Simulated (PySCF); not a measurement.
A single-point calculation

[Lu(HCN)2]3+ (singlet in the valence; each metal's 4f electrons, 14 of them, lie in its core potential, out of spins and levels). PySCF 2.14.0, RKS TPSSh, Lu lcecp-1-SVP with ECP60, N def2-SVP, C def2-SVP, H def2-SVP; non-relativistic Hamiltonian with scalar-relativistic core potentials where named; density fitting; no spin-orbit coupling. Purpose: level TPSSh.

```python
mol = gto.M(atom='''
Lu    -0.03307    -1.39932     0.00000
N     -0.00444    -0.18778     1.84650
C      0.01009     0.42714     2.84152
H      0.02385     1.00925     3.78778
N     -0.00444    -0.18778    -1.84650
C      0.01009     0.42714    -2.84152
H      0.02385     1.00925    -3.78778''',
    basis={'Lu': 'lcecp-1-SVP', 'N': 'def2-SVP', 'C': 'def2-SVP', 'H': 'def2-SVP'},
    ecp={'Lu': 'lcecp-1-SVP'},
    charge=3, spin=0)
mf = dft.RKS(mol, xc='TPSSH')
mf.grids.atom_grid = (75, 302)  # f atoms: unpruned, at least (60, 302)
mf = mf.density_fit()  # fitting sets: Lu AutoAux, N def2-universal-JKFIT, C def2-universal-JKFIT, H def2-universal-JKFIT
mf.conv_tol = 1e-08; mf.max_cycle = 55
mf.kernel(dm0)  # dm0: converged density of the relaxed state
mf.nuc_grad_method().kernel()
```

Run from Python with OMP_NUM_THREADS=2; the lines above give its settings. Where DIIS fails, smearing, a level shift and second-order steps follow.
It took 6.1 s on 2 threads of Intel(R) Xeon(R) 6975P-C (Granite Rapids) (shared host), from an already converged density.

Task: Where do the frontier levels lie, over both spins?

Result: HOMO -24.64 eV, LUMO -18.13 eV. The 4f levels lie in the core potential and are missing.

Task: What are the Mulliken charges and spins?

Result: 
```csv
atom,charge (e),spin (e)
Lu1,2.136,0.000
N2,-0.197,0.000
C3,0.335,0.000
H4,0.294,0.000
N5,-0.197,0.000
C6,0.335,0.000
H7,0.294,0.000
```

Task: What forces act on the atoms (eV/Å)?

Result: 
```
Lu   0.00  0.05  0.00
N    0.01  0.28  0.47
C   -0.01 -0.26 -0.42
H    0.00 -0.04 -0.07
N    0.01  0.28 -0.46
C   -0.01 -0.26  0.42
H    0.00 -0.04  0.07
```
Forces carry noise of the integration grid, about 0.01 to 0.03 eV/Å.

The geometry was relaxed with TPSS (Lu lcecp-1-SVP with ECP60, N def2-SVP, C def2-SVP, H def2-SVP).

An lcecp potential fixes the number of 4f electrons, so in runs with it no electron can move into or out of that shell.
